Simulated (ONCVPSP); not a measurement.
# iron: what ONCVPSP 4.0.1 does with a changed input

Command:

```bash
oncvpspnr.x < Fe.dat > Fe.out
```

Input:

```
# ATOM AND REFERENCE CONFIGURATION
# atsym  z   nc   nv     iexc    psfile
  Fe 26.00    5    2  -116133      upf
#
#   n    l    f
    1    0    2.00
    2    0    2.00
    2    1    6.00
    3    0    2.00
    3    1    6.00
    3    2    6.00
    4    0   15.00
#
# PSEUDOPOTENTIAL AND OPTIMIZATION
# lmax
    3
#
#   l,   rc,      ep,       ncon, nbas, qcut
    0    2.30    0.00    4    7    2.30
    1    2.10    0.02    3    6    3.40
    2    1.20    0.00    5   10   15.40
    3    2.40    0.33    3    8    5.30
#
# LOCAL POTENTIAL
# lloc, lpopt,  rc(5),   dvloc0
    4    5    0.85    0.00
#
# VANDERBILT-KLEINMAN-BYLANDER PROJECTORs
# l, nproj, debl
    0    2    3.30
    1    2    1.20
    2    1    1.20
    3    2    1.50
#
# MODEL CORE CHARGE
# icmod, fcfact, rcfact
    2    0.30    0.70
#
# LOG DERIVATIVE ANALYSIS
# epsh1, epsh2, depsh
   -2.00    5.00    0.02
#
# OUTPUT GRID
# rlmax, drl
    6.00    0.01
#
# TEST CONFIGURATIONS
# ncnf
    4
# nvcnf
#   n    l    f
    2
    3    2    6.00
    4    0    1.00
#
    2
    3    2    6.00
    4    0    0.00
#
    2
    3    2    5.00
    4    0    0.00
#
    2
    3    2    6.50
    4    0    1.50
#
```

This is an input that runs to its end, with one change: occupation of the last valence shell set to 15.00. The unchanged file is no sound one. Note: ghosts flagged at negative energy: s at -86.2 eV; GHOST(+) flagged for f at 10.7 eV, p at 12.5 eV. A true bound ghost makes a file unfit for plane-wave use.

Problem. How does the run end?

Solution. The program refuses the input: "test_data: reference configuration is negative ion". (oncvpspnr.x prints a scalar-relativistic banner.)

```
ONCVPSP  (Optimized Norm-Conservinng Vanderbilt PSeudopotential)
scalar-relativistic version 4.0.1

test_data: reference configuration is negative ion
ERROR: test_data found   1 ERROR; stopping
```
